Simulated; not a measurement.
Kinetic energies: the exact non-interacting value of the Kohn-Sham orbitals and orbital-free approximations, in hartree. Species: Rb4+ [Ar] 3d10 4s2 4p3; Mg+ [Ne] 3s1. Calculated with a radial shooting solver on a logarithmic mesh with Libxc functionals: non-relativistic Kohn-Sham, PBE, spin-polarised, spherical densities, point nucleus. Every spin shell is full or empty, so the densities are truly spherical. Functionals are evaluated on that one density, not self-consistently.

| functional | Rb4+ | Mg+ |
|---|---|---|
| exact | 2933.74 | 199.333 |
| Thomas-Fermi | 2762.7 | 183.54 |
| von Weizsacker | 1351.0 | 132.37 |
| TF + vW | 4113.8 | 315.91 |
| TF + vW/5 | 3032.9 | 210.01 |
| APBEK | 2937.2 | 199.76 |
| revAPBEK | 2943.5 | 200.61 |
| Perdew 92 | 2913.1 | 198.28 |
| Thakkar | 2919.6 | 199.27 |
| Pearson | 2902.8 | 195.36 |
| LKT | 3568.7 | 267.60 |
| PG1 | 3435.4 | 255.16 |
| DePristo-Kress | 2931.6 | 199.21 |
| Ernzerhof | 2922.9 | 199.84 |

Time and hardware: of two timed runs behind this, the shorter needed 0.11 s of wall time and the longer 0.16 s, on one thread of Arm Neoverse V2. The hosts were shared with other jobs.
